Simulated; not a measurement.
Reaction (cleavage of the Si–B bond): `FCO[SiH2]BCl` + HBr → `FCO[SiH2]Br` + `BCl`

Isolated molecules relaxed with PBE0-D4/def2-TZVP; ΔE leaves out vibrations. CCSD(T)/CBS is the MP2 limit (def2-TZVPP, def2-QZVPP) plus CCSD(T) − MP2 in def2-TZVPP, frozen cores. This one scheme is used for every species. DFT in def2-TZVPP. For Br outer-core shells are correlated without core-valence functions, which leaves a few kJ/mol of doubt a bond. Scalar relativity is left out up to krypton. One conformer a species, not always the lowest.

CCSD(T)/CBS gives -126.2 kJ/mol.

(1) Another level gave -133.0 kJ/mol. Which?
A. MP2/def2-TZVPP
B. PBE/def2-TZVPP
C. ωB97M-V/def2-TZVPP
D. r2SCAN-D4/def2-TZVPP

Largest T1 diagnostic among the species: 0.013.

Results:

(1) A. MP2/def2-TZVPP -133.0, r2SCAN-D4 -122.5, ωB97M-V -127.0, PBE -112.3 kJ/mol.

In def2-TZVPP, CCSD(T) changes the Hartree–Fock value by +18.1 kJ/mol (the triples alone add +1.6 kJ/mol) and MP2 changes it by +6.4 kJ/mol. From PBE to PBE0 (25 % exact exchange), in def2-TZVPP and without D4, ΔE moves by −7.0 kJ/mol.

CCSD(T)/CBS has its own doubt, a few kJ/mol and more with outer-core shells, so smaller differences from it don't rank the levels.

Wall-clock times of runs on species here (2 to 11 atoms): PBE0-D4/def2-TZVPP single point (4 runs), 0.5 to 3.8 s each; CCSD(T)/def2-TZVPP single point (4 runs), 0.89 s to 3.1 min each. They ran on 2 to 4 threads of various AMD EPYC and Intel Xeon processors (where recorded). Some hosts were shared, and the program was a development build.
